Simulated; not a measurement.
The polonium ion Po+, 83 electrons, occupied as [Hg] 6p3. All-electron calculation, Dirac Kohn-Sham, BLYP, spin-unpolarised, spherical densities, point nucleus; open shells fill j = l - 1/2 first. Program: a radial shooting solver on a logarithmic mesh with Libxc functionals.

Radial electron density D(r) = 4 pi r^2 rho(r):

```
   r/bohr * D(r) (the largest magnitude, 159, reaches the edge; | marks zero)
 0.002579 |                *
 0.003027 |                   *
  0.00358 |                       *
 0.004202 |                           *
  0.00497 |                               *
 0.005833 |                                   *
 0.006845 |                                      *
 0.008097 |                                         *
 0.009502 |                                          *
  0.01115 |                                          *
  0.01319 |                                         *
  0.01548 |                                       *
  0.01816 |                                      *
  0.02149 |                                     *
  0.02522 |                                       *
  0.02959 |                                           *
    0.035 |                                                *
  0.04108 |                                                    *
  0.04821 |                                                      *
  0.05702 |                                                    *
  0.06692 |                                               *
  0.07853 |                                           *
   0.0929 |                                           *
    0.109 |                                               *
    0.129 |                                                   *
   0.1513 |                                                 *
   0.1776 |                                         *
   0.2101 |                                *
   0.2465 |                             *
   0.2893 |                                *
   0.3422 |                                   *
   0.4016 |                               *
   0.4713 |                       *
   0.5575 |               *
   0.6542 |           *
   0.7678 |         *
   0.9082 |        *
    1.066 |      *
    1.251 |    *
     1.48 |  *
    1.736 | *
    2.038 |*
     2.41 |*
    2.828 |*
    3.346 *
    3.926 *
    4.608 *
    5.451 *
    6.396 *
    7.506 *
    8.879 *
```

D(r) has 4 maxima, at r = 0.0104, 0.0478, 0.133, 0.340 bohr, and minima at 0.0205, 0.0851, 0.241 bohr, inside which lie 2.03, 11.02, 30.08 electrons.

Run time: the run behind this took 0.19 s on one thread (processor not recorded).
